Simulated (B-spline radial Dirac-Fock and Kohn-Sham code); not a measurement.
How the settings move the core levels of U⁷⁺

ΔSCF core binding energies without Breit or QED terms, calculated with a radial atomic solver. Keys: rel is the Hamiltonian (dirac, or spin-free x2c and nr, where L3 and M5 stand for the whole 2p and 3d shells), method is hf or an exchange,correlation pair (spin-unpolarised, also for the hole states), nuc the nuclear model, radius_factor scales its radius, rmax is the box in bohr, h the logarithmic mesh step, order the B-spline order, points the quadrature points per cell, c_factor scales the speed of light, and damp, ndamp, maxit and tol steer the iteration. The run stops when the commutator error falls below 10·tol·max(1, Z/10), or the numerical noise floor, and the energy has settled to about 1e-8 Ha; the virial ratio is −V/T.

Base input:

```json
{"items": [{"Z": 92, "q": 7, "cfg": [[1, 0, 2], [2, 0, 2], [2, 1, 6], [3, 0, 2], [3, 1, 6], [3, 2, 10], [4, 0, 2], [4, 1, 6], [4, 2, 10], [4, 3, 14], [5, 0, 2], [5, 1, 6], [5, 2, 10], [6, 0, 2], [6, 1, 5]], "A": 238, "rrms": 5.8571, "do": "settings", "holes": ["K", "L3", "M5"],
  "settings": [{"rel": "dirac", "method": "hf", "nuc": "fermi", "radius_factor": 1.0, "rmax": 45.0, "h": 0.3, "order": 8, "points": 10, "c_factor": 1.0, "maxit": 60, "damp": 0.5, "ndamp": 3, "tol": 1e-08}]}]}
```

The ground state converged in 10 iterations, with total energy -28042.62409 Ha, virial ratio 1.81821 and highest orbital energy -102.38 eV. ΔSCF binding energies: K (1s) 116430.8 eV, L3 (2p3/2) 17328.8 eV, M5 (3d5/2) 3664.2 eV.

Changes from the base run:

| changed setting | Δ total energy (Ha) | Δ K (eV) | Δ L3 (eV) | Δ M5 (eV) | iterations |
| --- | --- | --- | --- | --- | --- |
| rel = "nr"; c_factor = 2.0; damp = 0.8 | +2388.70576 | -15280.83 | -171.83 | +105.14 | 10 |
| c_factor = 2.0 | +1898.69753 | -12195.90 | -120.54 | +82.04 | 10 |
| h = 0.18 | -0.00022 | 0.00 | 0.00 | 0.00 | 9 |
| rel = "nr" | ? | ? | ? | ? | ? |
| method = "b88,lyp" | -13.53120 | +92.70 | -55.55 | -28.00 | 9 |
| order = 9 | -0.00009 | 0.00 | 0.00 | 0.00 | 10 |
| h = 0.18; order = 9; damp = 0.8 | -0.00022 | 0.00 | 0.00 | 0.00 | 10 |

Problem. What does the change rel = "nr" do?

Solution. The total energy moves by +2388.70576 Ha and the binding energies by K -15280.83 eV, L3 -171.83 eV, M5 +105.14 eV; the run takes 10 iterations.
